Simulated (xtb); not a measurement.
xtb input (GFN1-xTB):

```bash
xtb mol.xyz --gfn 1 --opt tight --chrg 0 --uhf 0
```
mol.xyz:
```
3

Si    -0.00084749    -0.02387759    -0.79962295
C      0.63117427     0.02625407     0.93227340
C     -0.62919679     0.02946031     0.93351348
```

Output:

```
           -------------------------------------------------
          |                Calculation Setup                |
           -------------------------------------------------

           -------------------------------------------------
          |                 G F N 1 - x T B                 |
           -------------------------------------------------

        Reference                      10.1021/acs.jctc.7b00118
      * Hamiltonian:
        H0-scaling (s, p, d)           1.850000    2.250000    2.000000
        zeta-weighting                 0.000000
      * Dispersion:
        s8                             2.400000
        a1                             0.630000
        a2                             5.000000
        s9                             0.000000
      * Repulsion:
        kExp                           1.500000
        rExp                           1.000000
      * Coulomb:
        alpha                          2.000000
        third order                    atomic
        anisotropic                    false
      * Halogen bond correction:
        rad-scale                      1.300000
        damping                        0.440000

          ...................................................
          :                      SETUP                      :
          :.................................................:
          :  # basis functions                  18          :
          :  # atomic orbitals                  17          :
          :  # shells                            7          :
          :  # electrons                        12          :
          :  # halogen bonds                     0          :
          :  max. iterations                   250          :
          :  Hamiltonian                  GFN1-xTB          :
          :  restarted?                      false          :
          :  GBSA solvation                  false          :
          :  PC potential                    false          :
          :  electronic temp.          300.0000000     K    :
          :  accuracy                    1.0000000          :
          :  -> integral cutoff          0.2500000E+02      :
          :  -> integral neglect         0.1000000E-07      :
          :  -> SCF convergence          0.1000000E-05 Eh   :
          :  -> wf. convergence          0.2000000E-04 e    :
          :  Broyden damping             0.4000000          :
          :  net charge                          0          :
          :  unpaired electrons                  0          :
          ...................................................

 iter      E             dE          RMSdq      gap      omega  full diag
   1     -5.9108124 -0.591081E+01  0.101E+01    1.48       0.0  T
   2     -5.9142151 -0.340275E-02  0.563E+00    1.20       1.0  T
   3     -5.9146869 -0.471823E-03  0.683E-01    1.16       1.0  T
   4     -5.9148762 -0.189225E-03  0.339E-01    1.07       1.0  T
   5     -5.9149584 -0.822109E-04  0.819E-02    1.13       1.0  T
   6     -5.9149762 -0.178803E-04  0.809E-04    1.11      71.3  T
   7     -5.9149762 -0.430027E-09  0.288E-04    1.11     200.5  T
[...]
             Fermi-level           -0.3080086 Eh           -8.3813 eV

 SCC (total)                   0 d,  0 h,  0 min,  0.002 sec
 SCC setup                      ...        0 min,  0.000 sec (  2.762%)
 Dispersion                     ...        0 min,  0.000 sec (  1.121%)
 classical contributions        ...        0 min,  0.000 sec (  0.300%)
 integral evaluation            ...        0 min,  0.001 sec ( 36.499%)
 iterations                     ...        0 min,  0.000 sec ( 13.541%)
 molecular gradient             ...        0 min,  0.001 sec ( 41.971%)
 printout                       ...        0 min,  0.000 sec (  3.096%)

         :::::::::::::::::::::::::::::::::::::::::::::::::::::
         ::                     SUMMARY                     ::
         :::::::::::::::::::::::::::::::::::::::::::::::::::::
         :: total energy              -5.811593375290 Eh    ::
         :: gradient norm              0.000200181909 Eh/a0 ::
         :: HOMO-LUMO gap              1.134892993234 eV    ::
         ::.................................................::
         :: SCC energy                -5.895341593820 Eh    ::
         :: -> electrostatic           0.012878869861 Eh    ::
         :: repulsion energy           0.084501286034 Eh    ::
         :: dispersion energy         -0.000753067504 Eh    ::
         :: halogen bond corr.         0.000000000000 Eh    ::
         :: add. restraining           0.000000000000 Eh    ::
         :: total charge               0.000000000000 e     ::
         :::::::::::::::::::::::::::::::::::::::::::::::::::::

           -------------------------------------------------
          |                Property Printout                |
           -------------------------------------------------

    * Orbital Energies and Occupations

         #    Occupation            Energy/Eh            Energy/eV
      -------------------------------------------------------------
         1        2.0000           -0.5864784             -15.9589
         2        2.0000           -0.4970566             -13.5256
         3        2.0000           -0.4419329             -12.0256
         4        2.0000           -0.4064828             -11.0610
         5        2.0000           -0.3747494             -10.1974
         6        2.0000           -0.3288619              -8.9488 (HOMO)
         7                         -0.2871553              -7.8139 (LUMO)
         8                         -0.2505272              -6.8172
         9                         -0.1968299              -5.3560
        10                         -0.1571906              -4.2774
        11                         -0.1219738              -3.3191
        12                         -0.0487598              -1.3268
        13                         -0.0153643              -0.4181
        14                          0.0582590               1.5853
        15                          0.3275295               8.9125
        16                          0.7413091              20.1720
        17                          0.7502040              20.4141
      -------------------------------------------------------------
                  HL-Gap            0.0417066 Eh            1.1349 eV
             Fermi-level           -0.3080086 Eh           -8.3813 eV

  Mulliken/CM5 charges         n(s)   n(p)   n(d)
     1Si    0.36994  0.29787   1.811  1.377  0.441
     2C    -0.18497 -0.14893   1.372  2.813  0.000
     3C    -0.18497 -0.14893   1.372  2.813  0.000

Wiberg/Mayer (AO) data.
largest (>0.10) Wiberg bond orders for each atom

 ---------------------------------------------------------------------------
     #   Z sym  total        # sym  WBO       # sym  WBO       # sym  WBO
 ---------------------------------------------------------------------------
     1  14 Si   2.396 --     2 C    1.198     3 C    1.198
     2   6 C    3.437 --     3 C    2.238     1 Si   1.198
     3   6 C    3.437 --     2 C    2.238     1 Si   1.198
 ---------------------------------------------------------------------------

Topologies differ in total number of bonds
Writing topology from bond orders to xtbtopo.mol

 dipole moment from electron density (au)
     X       Y       Z
  -0.0019  -0.0522  -1.7488  total (Debye):    4.447

           -------------------------------------------------
          |                Geometry Summary                 |
           -------------------------------------------------

      molecular mass/u    :       52.1069705
   center of mass at/Å    :       -0.0000056      -0.0001571      -0.0052626
Note: The following floating-point exceptions are signalling: IEEE_DENORMAL
normal termination of xtb
  moments of inertia/u·Å² :        0.1017323E+02   0.3985033E+02   0.5002356E+02
rotational constants/cm⁻¹ :        0.1657058E+01   0.4230236E+00   0.3369938E+00

 * 1 selected distances

     #   Z          #   Z                                           value/Å
     2   6 C        3   6 C                                       1.3015464 (max)

 * 1 distinct bonds (by element types)

   Z      Z             #   av. dist./Å        max./Å        min./Å
   6 C    6 C           1     1.3015464     1.3015464     1.3015464

optimized geometry written to: xtbopt.xyz

           -------------------------------------------------
          | TOTAL ENERGY               -5.811593375290 Eh   |
          | GRADIENT NORM               0.000200181909 Eh/α |
          | HOMO-LUMO GAP               1.134892993234 eV   |
           -------------------------------------------------

------------------------------------------------------------------------
------------------------------------------------------------------------
 total:
 SCF:
 ANC optimizer:
```
